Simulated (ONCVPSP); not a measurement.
**Building the ONCV potential for rhodium (Rh) (PBE, fully relativistic).**

ONCVPSP 4.0.1 was run on this input:

```
# ATOM AND REFERENCE CONFIGURATION
# atsym  z   nc   nv     iexc    psfile
  Rh 45.00    6    4        4      upf
#
#   n    l    f
    1    0    2.00
    2    0    2.00
    2    1    6.00
    3    0    2.00
    3    1    6.00
    3    2   10.00
    4    0    2.00
    4    1    6.00
    4    2    8.00
    5    0    1.00
#
# PSEUDOPOTENTIAL AND OPTIMIZATION
# lmax
    2
#
#   l,   rc,      ep,       ncon, nbas, qcut
    0    1.30    0.00    3    6    9.00
    1    1.35    0.00    4    7   12.80
    2    1.25    0.00    4    7    7.90
#
# LOCAL POTENTIAL
# lloc, lpopt,  rc(5),   dvloc0
    4    5    1.15   -1.00
#
# VANDERBILT-KLEINMAN-BYLANDER PROJECTORs
# l, nproj, debl
    0    2    1.00
    1    2    3.80
    2    2    2.50
#
# MODEL CORE CHARGE
# icmod, fcfact, rcfact
    3    3.25    1.10
#
# LOG DERIVATIVE ANALYSIS
# epsh1, epsh2, depsh
   -5.00    5.00    0.04
#
# OUTPUT GRID
# rlmax, drl
    6.00    0.01
#
# TEST CONFIGURATIONS
# ncnf
    4
# nvcnf
#   n    l    f
    4
    4    0    2.00
    4    1    6.00
    4    2    8.00
    5    0    0.00
#
    4
    4    0    2.00
    4    1    6.00
    4    2    7.00
    5    0    0.00
#
    4
    4    0    2.00
    4    1    6.00
    4    2    6.00
    5    0    0.00
#
    4
    4    0    2.00
    4    1    6.00
    4    2    7.00
    5    0    1.00
#
```

Command:

```bash
oncvpspr.x < Rh.dat > Rh.out
```

Resulting log (shortened: citation, most of the input echo, consistency checks and plot data are left out):

```
ONCVPSP  (Optimized Norm-Conservinng Vanderbilt PSeudopotential)
relativistic version 4.0.1

#   n    l    f        energy (Ha)
    1    0    2.00    -8.4620405D+02
    2    0    2.00    -1.2264944D+02
    2    1    6.00    -1.0823981D+02    -1.1355446D+02
    3    0    2.00    -2.1918198D+01
    3    1    6.00    -1.7444844D+01    -1.8359129D+01
    3    2   10.00    -1.0965420D+01    -1.1145722D+01
    4    0    2.00    -3.0299536D+00
    4    1    6.00    -1.8073038D+00    -1.9504733D+00
    4    2    8.00    -2.1266650D-01    -2.2705946D-01
    5    0    1.00    -1.5805734D-01

Reference configufation results
  iterations    28
  all-electron total energy (Ha)   -4.78502626D+03

Begin loop to  construct optimized pseudo wave functions
and semi-local pseudopoentials for all angular momenta

Calculating optimized projector #   1

 for l=   0

    Fraction of norm inside rc  0.838352
    Optimizing pswf for qcut=   9.01 a_B^-1,  ecut=  40.61 Ha
    Residual kinetic energy error=  1.02D-05 Ha

    Energy error per electron        Cutoff
         Ha          eV             Ha
         0.01000     0.27211       24.83
         0.00100     0.02721       30.77
         0.00010     0.00272       35.47
         0.00001     0.00027       41.16

Calculating optimized projector #   2

 for l=   0

    Fraction of norm inside rc  0.031879
    Optimizing pswf for qcut=   9.01 a_B^-1,  ecut=  40.61 Ha
    Residual kinetic energy error=  1.94D-06 Ha

    Energy error per electron        Cutoff
         Ha          eV             Ha
         0.01000     0.27211       18.41
         0.00100     0.02721       26.60
         0.00010     0.00272       32.61
         0.00001     0.00027       37.57

   Wellstate for l =  1  n =  6 kap= -2
     eigenvalue =   1.9927
     asymptotic potential =   2.4927
     half-point radius =  3.2620

Calculating optimized projector #   1

 for l=   1

    Fraction of norm inside rc  0.775096
    Optimizing pswf for qcut=  12.81 a_B^-1,  ecut=  82.04 Ha
    Residual kinetic energy error=  6.28D-08 Ha

    Energy error per electron        Cutoff
         Ha          eV             Ha
         0.01000     0.27211       35.25
         0.00100     0.02721       47.42
         0.00010     0.00272       57.53
         0.00001     0.00027       66.12

Calculating optimized projector #   2

 for l=   1

    Fraction of norm inside rc  0.056858
    Optimizing pswf for qcut=  12.81 a_B^-1,  ecut=  82.04 Ha
    Residual kinetic energy error=  1.92D-08 Ha

    Energy error per electron        Cutoff
         Ha          eV             Ha
         0.01000     0.27211       28.37
         0.00100     0.02721       42.96
         0.00010     0.00272       54.16
         0.00001     0.00027       63.37

   Wellstate for l =  1  n =  6 kap=  1
     eigenvalue =   1.8495

Calculating optimized projector #   1

 for l=   1

    Fraction of norm inside rc  0.800226
    Optimizing pswf for qcut=  12.81 a_B^-1,  ecut=  82.04 Ha
    Residual kinetic energy error=  6.53D-08 Ha

    Energy error per electron        Cutoff
         Ha          eV             Ha
         0.01000     0.27211       35.41
         0.00100     0.02721       47.72
         0.00010     0.00272       57.83
         0.00001     0.00027       66.30

Calculating optimized projector #   2

 for l=   1

    Fraction of norm inside rc  0.057813
    Optimizing pswf for qcut=  12.81 a_B^-1,  ecut=  82.04 Ha
    Residual kinetic energy error=  2.23D-08 Ha

    Energy error per electron        Cutoff
         Ha          eV             Ha
         0.01000     0.27211       28.32
         0.00100     0.02721       43.47
         0.00010     0.00272       54.86
         0.00001     0.00027       64.00

   Wellstate for l =  2  n =  6 kap= -3
     eigenvalue =   2.2873
     asymptotic potential =   2.7873
     half-point radius =  3.6002

Calculating optimized projector #   1

 for l=   2

    Fraction of norm inside rc  0.381587
    Optimizing pswf for qcut=   7.91 a_B^-1,  ecut=  31.26 Ha
    Residual kinetic energy error=  3.00D-04 Ha

    Energy error per electron        Cutoff
         Ha          eV             Ha
         0.01000     0.27211       21.28
         0.00100     0.02721       27.90
         0.00010     0.00272       45.41
         0.00001     0.00027      100.00

Calculating optimized projector #   2

 for l=   2

    Fraction of norm inside rc  0.076225
    Optimizing pswf for qcut=   7.91 a_B^-1,  ecut=  31.26 Ha
    Residual kinetic energy error=  4.28D-04 Ha

    Energy error per electron        Cutoff
         Ha          eV             Ha
         0.01000     0.27211       20.95
         0.00100     0.02721       28.60
         0.00010     0.00272       36.03
         0.00001     0.00027      112.08

   Wellstate for l =  2  n =  6 kap=  2
     eigenvalue =   2.2729

Calculating optimized projector #   1

 for l=   2

    Fraction of norm inside rc  0.393673
    Optimizing pswf for qcut=   7.91 a_B^-1,  ecut=  31.26 Ha
    Residual kinetic energy error=  3.51D-04 Ha

    Energy error per electron        Cutoff
         Ha          eV             Ha
         0.01000     0.27211       21.63
         0.00100     0.02721       28.32
         0.00010     0.00272       48.29
         0.00001     0.00027      101.30

Calculating optimized projector #   2

 for l=   2

    Fraction of norm inside rc  0.075909
    Optimizing pswf for qcut=   7.91 a_B^-1,  ecut=  31.26 Ha
    Residual kinetic energy error=  4.59D-04 Ha

    Energy error per electron        Cutoff
         Ha          eV             Ha
         0.01000     0.27211       21.24
         0.00100     0.02721       28.84
         0.00010     0.00272       36.11
         0.00001     0.00027      105.75

Construct Vanderbilt / Kleinmman-Bylander projectors

B matrix Hermiticity error, ll=  0  kap= -1
   1   2    3.1092D-04

  Orthonormal projector coefficients  1.6362E+01  1.8667E+00

B matrix Hermiticity error, ll=  1  kap= -2
   1   2   -5.0330D-04

  Orthonormal projector coefficients  1.2278E+01  1.2884E+00

B matrix Hermiticity error, ll=  1  kap=  1
   1   2   -5.3305D-04

  Orthonormal projector coefficients  1.2090E+01  1.3589E+00

B matrix Hermiticity error, ll=  2  kap= -3
   1   2   -2.4916D-04

  Orthonormal projector coefficients  3.0538E+00  7.4001E-01

B matrix Hermiticity error, ll=  2  kap=  2
   1   2   -2.5438D-04

  Orthonormal projector coefficients  2.9811E+00  7.1756E-01

 Orthonormal scalar projector coefficients, l =  1
  1.2208E+01  1.3160E+00  2.2319E-03  9.7944E-06

 Orthonormal spin-orbit projector coefficients, l =  1
  4.1308E-01 -3.6992E-01  3.5344E-02 -2.6013E-04

 Orthonormal scalar projector coefficients, l =  2
  3.0240E+00  7.3060E-01  9.9004E-04  1.3755E-04

 Orthonormal spin-orbit projector coefficients, l =  2
  5.5183E-02 -2.8507E-02  1.6548E-02 -5.1368E-03

Model core correction analysis
  based on d2Exc/dn_idn_j

d2excae - all-electron derivatives

   -2.633698D-02   -2.324656D-02   -1.329373D-02   -1.312634D-03
   -2.324664D-02   -2.152557D-02   -1.382717D-02   -1.596444D-03
   -1.329383D-02   -1.382722D-02   -1.348488D-02   -6.681616D-03
   -1.312609D-03   -1.596330D-03   -6.680863D-03   -2.292757D-02

d2excps - pseudofunction derivatives with no core correction

   -3.889851D-02   -3.378739D-02   -1.914568D-02   -2.043078D-03
   -3.378783D-02   -3.103973D-02   -1.973190D-02   -2.303622D-03
   -1.914609D-02   -1.973206D-02   -1.869410D-02   -8.715321D-03
   -2.043024D-03   -2.303269D-03   -8.713659D-03   -2.830946D-02

rms 2nd derivative error    6.496154E-03

rmatch, rhocmatch    0.6580   19.6792

Teter function model core charge with specified parameters

d2excps - pseudofunction derivatives with core correction

   -3.611703D-02   -3.223028D-02   -1.855413D-02   -1.817406D-03
   -3.223056D-02   -3.009694D-02   -1.936808D-02   -2.182732D-03
   -1.855447D-02   -1.936825D-02   -1.855667D-02   -8.669022D-03
   -1.817323D-03   -2.182376D-03   -8.667360D-03   -2.829102D-02

rms 2nd derivative error    5.650604E-03

Pseudoatom total energy -110.248784

Diagnostic tests using Vanderbilt-Kleinman-Bylander pseudopotentials
  relativistic with J = L +/- 1/2 projectors

   l  kap   rcore       rmatch      e in        delta e    norm test   slope test

   0  -1   1.3014212   1.3409352  -3.0299536   0.0000046   1.0001900   1.0002057
   0  -1   1.3014212   1.3409352  -0.1580573   0.0000065   1.0000809   1.0000718

   1  -2   1.3570747   1.3982784  -1.8073038  -0.0000171   1.0001494   1.0001805
   1   1   1.3570747   1.3982784  -1.9504733  -0.0000018   1.0001616   1.0001680
   1  -2   1.3570747   1.3982784   1.9926962   0.0000647   1.0004442   1.0004442
   1   1   1.3570747   1.3982784   1.9700551   0.0000799   1.0004366   1.0004366

   2  -3   1.2555384   1.2936592  -0.2126665  -0.0000075   1.0000883   1.0002003
   2   2   1.2555384   1.2936592  -0.2270595   0.0000461   1.0001117   1.0000429
   2  -3   1.2555384   1.2936592   2.2873335   0.0000168   1.0003712   1.0003712
   2   2   1.2555384   1.2936592   2.2824938   0.0000184   1.0003744   1.0003744

Diagnostic tests using Vanderbilt-Kleinman-Bylander pseudopotentials
  relativistic with scalar and spin-orbit non-local projectors

   l  kap   rcore       rmatch      e in        delta e    norm test   slope test

   0  -1   1.3014212   1.3409352  -3.0299536   0.0000046   1.0001900   1.0002057
   0  -1   1.3014212   1.3409352  -0.1580573   0.0000065   1.0000809   1.0000718

   1  -2   1.3570747   1.3982784  -1.8073038  -0.0003400   1.0001630   1.0000222
   1   1   1.3570747   1.3982784  -1.9504733  -0.0003480   1.0001709   1.0000145
   1  -2   1.3570747   1.3982784   1.9926962   0.0000066   1.0004045   1.0004045
   1   1   1.3570747   1.3982784   1.9700551   0.0000516   1.0004092   1.0004092

   2  -3   1.2555384   1.2936592  -0.2126665  -0.0000140   1.0000857   1.0001528
   2   2   1.2555384   1.2936592  -0.2270595   0.0000394   1.0001094   0.9999993
   2  -3   1.2555384   1.2936592   2.2873335  -0.0000184   1.0003765   1.0003765
   2   2   1.2555384   1.2936592   2.2824938  -0.0000175   1.0003798   1.0003798

Ghost test for J = L + 1/2

 Testing for bound ghosts
   n   l    E NL Schr. Eq   E Basis Diag.   E Cutoff

   1   0       -3.029949       -3.029944     75.27
   2   0       -0.158051        0.056049     75.27

   2   1       -1.807321       -1.807210    121.10

   3   2       -0.212674       -0.189258    163.16

 Testing for highly-localized positive-energy ghosts
       l    <radius>/rc     E Basis Diag.   E Cutoff

       0        0.518971       10.111364     75.27  WARNING - GHOST(+)

Ghost test for J = L - 1/2

 Testing for bound ghosts
   n   l    E NL Schr. Eq   E Basis Diag.   E Cutoff

   1   0       -3.029949       -3.029944     75.27
   2   0       -0.158051        0.056049     75.27

   2   1       -1.950475       -1.950404    121.10

   3   2       -0.227013       -0.205291    163.16

 Testing for highly-localized positive-energy ghosts
       l    <radius>/rc     E Basis Diag.   E Cutoff

       0        0.518971       10.111364     75.27  WARNING - GHOST(+)

Test configuration 0

   n   l kap    f        eae           eps        diff
   1   0  -1  2.0000 -846.20405329
   2   0  -1  2.0000 -122.64944065
   2   1  -2  4.0000 -108.23981457
   2   1   1  2.0000 -113.55445706
   3   0  -1  2.0000  -21.91819834
   3   1  -2  4.0000  -17.44484373
   3   1   1  2.0000  -18.35912855
   3   2  -3  6.0000  -10.96541991
   3   2   2  4.0000  -11.14572175
   4   0  -1  2.0000   -3.02995362   -3.02994900    4.62E-06
   4   1  -2  4.0000   -1.80730379   -1.80732092   -1.71E-05
   4   1   1  2.0000   -1.95047326   -1.95047503   -1.77E-06
   4   2  -3  4.8000   -0.21266650   -0.21267400   -7.50E-06
   4   2   2  3.2000   -0.22705946   -0.22701333    4.61E-05
   5   0  -1  1.0000   -0.15805734   -0.15805082    6.52E-06

    Total energies and differences
      AE_ref= -4.78502626E+03  AE_tst= -4.78502626E+03  dif=  0.00E+00
      PS_ref= -1.10248784E+02  PS_tst= -1.10248784E+02  dif= -5.68E-14
      PSP excitation error=  5.68E-14

Test configuration 1

   n   l kap    f        eae           eps        diff
   1   0  -1  2.0000 -846.48610063
   2   0  -1  2.0000 -122.92722728
   2   1  -2  4.0000 -108.51781652
   2   1   1  2.0000 -113.83255165
   3   0  -1  2.0000  -22.19721819
   3   1  -2  4.0000  -17.72385914
   3   1   1  2.0000  -18.63811852
   3   2  -3  6.0000  -11.24409315
   3   2   2  4.0000  -11.42438059
   4   0  -1  2.0000   -3.31251033   -3.31268907   -1.79E-04
   4   1  -2  4.0000   -2.09121651   -2.09127747   -6.10E-05
   4   1   1  2.0000   -2.23402550   -2.23410975   -8.42E-05
   4   2  -3  4.8000   -0.49332277   -0.49331106    1.17E-05
   4   2   2  3.2000   -0.50808335   -0.50802081    6.25E-05
   5   0  -1  0.0000   -0.39613364   -0.39613364    0.00E+00

    Total energies and differences
      AE_ref= -4.78502626E+03  AE_tst= -4.78475203E+03  dif=  2.74E-01
      PS_ref= -1.10248784E+02  PS_tst= -1.09974551E+02  dif=  2.74E-01
      PSP excitation error=  2.44E-07

Test configuration 2

   n   l kap    f        eae           eps        diff
   1   0  -1  2.0000 -846.98284549
   2   0  -1  2.0000 -123.42828212
   2   1  -2  4.0000 -109.01859772
   2   1   1  2.0000 -114.33323438
   3   0  -1  2.0000  -22.69603844
   3   1  -2  4.0000  -18.22265476
   3   1   1  2.0000  -19.13699348
   3   2  -3  6.0000  -11.74337819
   3   2   2  4.0000  -11.92369718
   4   0  -1  2.0000   -3.80000455   -3.80001718   -1.26E-05
   4   1  -2  4.0000   -2.57180342   -2.57179851    4.91E-06
   4   1   1  2.0000   -2.71650943   -2.71649602    1.34E-05
   4   2  -3  4.2000   -0.93935359   -0.93933703    1.66E-05
   4   2   2  2.8000   -0.95572741   -0.95565229    7.51E-05
   5   0  -1  0.0000   -0.72287843   -0.72287843    0.00E+00

    Total energies and differences
      AE_ref= -4.78502626E+03  AE_tst= -4.78403502E+03  dif=  9.91E-01
      PS_ref= -1.10248784E+02  PS_tst= -1.09257579E+02  dif=  9.91E-01
      PSP excitation error=  3.46E-05

Test configuration 3

   n   l kap    f        eae           eps        diff
   1   0  -1  2.0000 -847.56010363
   2   0  -1  2.0000 -124.01183699
   2   1  -2  4.0000 -109.60184567
   2   1   1  2.0000 -114.91636137
   3   0  -1  2.0000  -23.27363344
   3   1  -2  4.0000  -18.80017035
   3   1   1  2.0000  -19.71473567
   3   2  -3  6.0000  -12.32188724
   3   2   2  4.0000  -12.50229056
   4   0  -1  2.0000   -4.35410114   -4.35384944    2.52E-04
   4   1  -2  4.0000   -3.11567931   -3.11548315    1.96E-04
   4   1   1  2.0000   -3.26320355   -3.26295946    2.44E-04
   4   2  -3  3.6000   -1.44449742   -1.44437588    1.22E-04
   4   2   2  2.4000   -1.46254490   -1.46235380    1.91E-04
   5   0  -1  0.0000   -1.09064636   -1.09064636    0.00E+00

    Total energies and differences
      AE_ref= -4.78502626E+03  AE_tst= -4.78284060E+03  dif=  2.19E+00
      PS_ref= -1.10248784E+02  PS_tst= -1.08063237E+02  dif=  2.19E+00
      PSP excitation error=  1.15E-04

Test configuration 4

   n   l kap    f        eae           eps        diff
   1   0  -1  2.0000 -846.63955259
   2   0  -1  2.0000 -123.09003204
   2   1  -2  4.0000 -108.68008735
   2   1   1  2.0000 -113.99461070
   3   0  -1  2.0000  -22.35715437
   3   1  -2  4.0000  -17.88379272
   3   1   1  2.0000  -18.79812431
   3   2  -3  6.0000  -11.40482491
   3   2   2  4.0000  -11.58514852
   4   0  -1  2.0000   -3.46029472   -3.46007261    2.22E-04
   4   1  -2  4.0000   -2.23196713   -2.23191893    4.82E-05
   4   1   1  2.0000   -2.37669879   -2.37659243    1.06E-04
   4   2  -3  4.2000   -0.60702385   -0.60704087   -1.70E-05
   4   2   2  2.8000   -0.62295181   -0.62290639    4.54E-05
   5   0  -1  1.0000   -0.44553743   -0.44550443    3.30E-05

    Total energies and differences
      AE_ref= -4.78502626E+03  AE_tst= -4.78461732E+03  dif=  4.09E-01
      PS_ref= -1.10248784E+02  PS_tst= -1.09839849E+02  dif=  4.09E-01
      PSP excitation error=  9.23E-06
```

The run took about 6.4 s on one core of a shared server CPU.
